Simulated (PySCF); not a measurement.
These are B3LYP-D3(BJ)/def2-TZVP // B3LYP-D3(BJ)/def2-SVP (PySCF) values and carry that method's errors. All species are isolated molecules in the gas phase. One relaxed conformer stands for a flexible species; it need not be the lowest. B3LYP has the VWN-RPA correlation part, as in Gaussian. Excitations are Tamm–Dancoff values on a coarser integration grid. The basis has no diffuse functions, so Rydberg states are missing or too high.

Reference species (SMILES): `c1(F)coc(c1)B` (neutral, multiplicity 1).

S1 oscillator strength: 0.357
S1–T1 gap (TDA): 1.90 eV
LUMO: -2.40 eV

Changed species: `Bc1ccoc1F`.

Give the shifts of the S1 oscillator strength, S1–T1 gap (TDA) and LUMO.

the S1 oscillator strength falls by 0.283, to 0.074; the S1–T1 gap (TDA) drops by 0.63 eV, to 1.27 eV; the LUMO rises by 0.46 eV, to -1.94 eV.
